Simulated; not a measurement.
Minus the highest occupied eigenvalue as an estimate of the ionisation energy, Cd20+ to Cd39+. The LB94 potential has the -1/r tail that LDA and GGA lack but no energy functional. Method: non-relativistic Kohn-Sham, LB94 model potential, spin-polarised, spherical densities, point nucleus; open shells are filled with parallel spins first (spin-orbit coupling, left out, can overturn this in heavy ions); relativity is left out, which matters for an element this heavy; computed with a radial shooting solver on a logarithmic mesh with Libxc functionals.

species  configuration     HOMO  -e(HOMO) (eV)  <r> (bohr)  IE, NIST (eV)       kind
Cd20+        [Ar] 3d10       3d         960.97       0.325            963     theory
Cd21+         [Ar] 3d9  3d down         1026.8       0.321           1026     theory
Cd22+         [Ar] 3d8  3d down         1094.0       0.316           1095     theory
Cd23+         [Ar] 3d7  3d down         1162.6       0.311           1167     theory
Cd24+         [Ar] 3d6  3d down         1232.4       0.307           1237     theory
Cd25+         [Ar] 3d5    3d up         1318.9       0.302           1320     theory
Cd26+         [Ar] 3d4    3d up         1392.9       0.298           1401     theory
Cd27+         [Ar] 3d3    3d up         1468.2       0.294           1477     theory
Cd28+         [Ar] 3d2    3d up         1544.8       0.290           1558     theory
Cd29+         [Ar] 3d1    3d up         1622.5       0.286           1635     theory
Cd30+             [Ar]       3p         1840.5       0.323           1852  semi-emp.
Cd31+     [Ne] 3s2 3p5  3p down         1910.8       0.320           1918  semi-emp.
Cd32+     [Ne] 3s2 3p4  3p down         1981.7       0.317           1998  semi-emp.
Cd33+     [Ne] 3s2 3p3    3p up         2064.6       0.315           2091  semi-emp.
Cd34+     [Ne] 3s2 3p2    3p up         2137.6       0.312           2195  semi-emp.
Cd35+     [Ne] 3s2 3p1    3p up         2211.0       0.309           2250  semi-emp.
Cd36+         [Ne] 3s2       3s         2360.5       0.322           2427  semi-emp.
Cd37+         [Ne] 3s1    3s up         2435.4       0.320         2498.6  semi-emp.
Cd38+             [Ne]       2p         5783.6       0.115           5839  semi-emp.
Cd39+     [He] 2s2 2p5  2p down         5980.1       0.114           6039  semi-emp.

Reference values: NIST Atomic Spectra Database (exp. = measured, semi-emp. = semi-empirical, theory = theoretical value adopted there). Relativity is left out here, which matters for elements this heavy. Open shells are spherical and high-spin; term and fine-structure splittings are not resolved. For the highly charged ions the gap to NIST does not measure LB94 alone. Relativity, which these runs lack, binds the s electron of Cd37+ more strongly by about 54 eV (Dirac minus Schroedinger energy of a one-electron ion with the same level; inner penetration adds to it), while NIST minus -e(HOMO) is 63.261 eV. Steps in the NIST column where removal passes from j = l + 1/2 to j = l - 1/2 have no counterpart in these runs.

Run times: 20 timed runs behind this needed 0.04 to 0.09 s of wall time each (median 0.07 s), on one thread (processor not recorded).
